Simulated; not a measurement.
Ideal-gas functions of CH4Cl2Si, SMILES `[SiH3]C(Cl)Cl` at 400 K and 1 bar, from a frequency run at PBE0-D4/def2-TZVP.

Molar mass 115.04 g/mol, point group Cs (symmetry number 1), electronic degeneracy 1, moments of inertia 162.547, 165.097, 309.467 u Å². Harmonic wavenumbers (cm⁻¹, unscaled): 148, 178, 218, 295, 517, 609, 716, 759, 820, 913, 936, 941, 1158, 1219, 2239, 2249, 2269, 3134.

Use S(trans) = R[1.5 ln M + 2.5 ln T − 1.1517]; rotational temperatures θ = 24.2544 K / I; S(rot) = R[ln(√π/σ · √(T³/θAθBθC)) + 1.5]; for each mode x = 1.438777 ν̃/T, S = R[x/(eˣ − 1) − ln(1 − e⁻ˣ)] and H = RT x/(eˣ − 1); 1 cm⁻¹ = 0.0119627 kJ/mol; R = 8.31446 J/(mol·K).

Q: By hand: the entropy, in J/(mol·K).

A: Translation 174.1. Rotation: θ = 0.1492, 0.1469, 0.0784 K, giving 118.4. Vibration, mode by mode: 13.65, 12.16, 10.55, 8.20, 4.26, 3.28, 2.42, 2.14, 1.80, 1.38, 1.29, 1.27, 0.68, 0.56, 0.02, 0.02, 0.02, 0.00, in all 63.7. Electronic 0.0. Sum 356.2 J/(mol·K).

Q: By hand: H − E and G − E in kJ/mol, counted from the electronic energy.

A: Zero-point energy ½ × 19318 × 0.0119627 = 115.5; thermal vibration 14.5; translation, rotation and pV give 4 RT = 13.3. H − E = 143.3 kJ/mol, and G − E = 143.3 − 400 × 356.2/1000 = 0.8 kJ/mol.

Vibration gives 18 % of the entropy, 13.7 J/(mol·K) of it from the mode under 150 cm⁻¹: soft modes count most, and the harmonic formula is weakest for them.

Wall times of runs on this molecule (8 atoms): PBE0-D4/def2-TZVP relaxation, 19 s; PBE0-D4/def2-TZVP vibrational analysis, 85 s. They ran on 2 threads of Intel Xeon 6975P-C. The hosts were shared with other jobs. The program was a development build.
